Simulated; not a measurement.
Program: an electronic-structure code.

Input file:

```yaml
crystal:
  periodic: [false, false, false]
  atoms:
    - { symbol: B, position_ang: [0.007884, 0.0, -0.193527] }
    - { symbol: Cl, position_ang: [-0.155826, 0.0, 1.547185] }
    - { symbol: Cl, position_ang: [1.588962, 0.0, -0.943721] }
    - { symbol: H, position_ang: [-0.964515, 0.0, -0.873906] }
    - { symbol: Cl, position_ang: [0.103796, 0.0, 5.498968] }
magnetization:
  spin_polarized: true
  initial_magnetization: 1
basis:
  gaussian: { orbitals: def2-SVP }
hamiltonian:
  xc: hf
neb:
  order_check: false
  images: 0
  f_tol: 0.05
  max_iterations: 8
  max_displacement: 0.5
  optimiser: fire
  final_atoms:
    - { symbol: B, position_ang: [0.07084595, 0.0, -0.65244251] }
    - { symbol: Cl, position_ang: [-0.02516578, 0.0, 3.17701979] }
    - { symbol: Cl, position_ang: [1.59639107, 0.0, -1.47524376] }
    - { symbol: H, position_ang: [-0.98260914, 0.0, -1.21203039] }
    - { symbol: Cl, position_ang: [-0.07916111, 0.0, 5.19769588] }
  initial_path:
    images:
      - { positions_ang: [[0.007884, 0.0, -0.193527], [-0.155826, 0.0, 1.547185], [1.588962, 0.0, -0.943721], [-0.964515, 0.0, -0.873906], [0.103796, 0.0, 5.498968]] }
      - { positions_ang: [[0.0074127, 0.0, -0.15494598], [-0.12587087, 0.0, 1.65961727], [1.59545086, 0.0, -0.93933064], [-0.97595043, 0.0, -0.81937828], [0.07925875, 0.0, 5.28903663]] }
      - { positions_ang: [[0.0069414, 0.0, -0.11636495], [-0.09591575, 0.0, 1.77204954], [1.60193971, 0.0, -0.93494028], [-0.98738586, 0.0, -0.76485057], [0.05472149, 0.0, 5.07910525]] }
      - { positions_ang: [[0.0064701, 0.0, -0.07778393], [-0.06596062, 0.0, 1.88448181], [1.60842857, 0.0, -0.93054992], [-0.99882129, 0.0, -0.71032285], [0.03018424, 0.0, 4.86917388]] }
      - { positions_ang: [[0.0059988, 0.0, -0.0392029], [-0.03600549, 0.0, 1.99691409], [1.61491743, 0.0, -0.92615956], [-1.01025672, 0.0, -0.65579513], [0.00564699, 0.0, 4.6592425]] }
      - { positions_ang: [[0.00552749, 0.0, -0.00062188], [-0.00605037, 0.0, 2.10934636], [1.62140628, 0.0, -0.9217692], [-1.02169214, 0.0, -0.60126742], [-0.01889027, 0.0, 4.44931113]] }
      - { positions_ang: [[0.01859119, 0.0, -0.130986], [-0.00987345, 0.0, 2.32288104], [1.61640324, 0.0, -1.03246411], [-1.01387554, 0.0, -0.72342001], [-0.03094444, 0.0, 4.59898808]] }
      - { positions_ang: [[0.03165488, 0.0, -0.26135013], [-0.01369653, 0.0, 2.53641573], [1.6114002, 0.0, -1.14315902], [-1.00605894, 0.0, -0.84557261], [-0.0429986, 0.0, 4.74866503]] }
      - { positions_ang: [[0.04471857, 0.0, -0.39171426], [-0.01751962, 0.0, 2.74995041], [1.60639716, 0.0, -1.25385393], [-0.99824234, 0.0, -0.9677252], [-0.05505277, 0.0, 4.89834198]] }
      - { positions_ang: [[0.05778226, 0.0, -0.52207838], [-0.0213427, 0.0, 2.9634851], [1.60139411, 0.0, -1.36454885], [-0.99042574, 0.0, -1.0898778], [-0.06710694, 0.0, 5.04801893]] }
      - { positions_ang: [[0.07084595, 0.0, -0.65244251], [-0.02516578, 0.0, 3.17701979], [1.59639107, 0.0, -1.47524376], [-0.98260914, 0.0, -1.21203039], [-0.07916111, 0.0, 5.19769588]] }
```

Run as:

```bash
$ dft run input.yaml --threads 1 --pin off --max-ram 2048MiB --backend cpu --events-out ev --progress --plain --runs-dir out
```

Question: Does this input run?

Answer: The input was rejected before any iteration.

```
Error: 2 input errors — fix all and re-run
  1. invalid value for `neb.images`: must be ≥ 1; got 0
  2. invalid value for `neb.initial_path`: its number of entries is 11 where neb.images is 0 — a listed band holds both endpoints and every movable image in path order, neb.images + 2 = 2 entries, and is never re-spaced: set neb.images to 9, or list 2 entries
```

Timing: the run behind this (5 atoms in its input) lasted 0.02 s of wall time on one thread of AMD EPYC 9R45 (Zen 5). The host was shared, and the program was a development build.
